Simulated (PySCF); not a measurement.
Al(F)3(MeCN) (C2H3AlF3N), SMILES CC#N.[F][Al]([F])[F] (of its parts, which are bonded in the computed structure), neutral, multiplicity 1. Atoms are numbered in the order given.

```xyz
10

Al     0.0000     0.0000    -1.0791
F     -0.4788     1.5645    -1.3845
F     -1.1155    -1.1969    -1.3845
F      1.5943    -0.3676    -1.3845
C      0.0000     0.0000     3.5054
C      0.0000     0.0000     2.0619
N      0.0000     0.0000     0.9124
H     -0.6472    -0.8090     3.8735
H     -0.3770     0.9650     3.8735
H      1.0242    -0.1560     3.8735
```
Charge 0, spin multiplicity 1.

The structure is a stationary point at PBE0-D3(BJ)/def2-SVP. The structure was generated by enumeration; whether it is a known compound was not checked.

Calculation: PBE/def2-TZVP in PySCF.

ESP charges are fitted to the potential on shells at 1.4 to 2.0 van der Waals radii. Atomic charges (e):

```csv
atom,meta-Löwdin,IAO,ESP fit,Mulliken
Al1,1.31,1.45,…,0.61
F2,-0.54,-0.58,-0.46,-0.34
F3,-0.54,-0.58,-0.46,-0.34
F4,-0.54,-0.58,-0.46,-0.34
C5,-0.37,-0.47,…,-0.24
C6,0.24,0.27,…,-0.07
N7,-0.11,-0.17,-0.46,0.17
H8,0.18,0.21,0.24,0.19
H9,0.18,0.21,0.24,0.19
H10,0.18,0.21,0.24,0.19
```

Problem. Some entries are withheld; supply them. (An estimate is asked for; the answer gives what the named calculation found.)

Solution. 
- Al1, ESP fit: 1.15
- C5, ESP fit: -0.64
- C6, ESP fit: 0.60
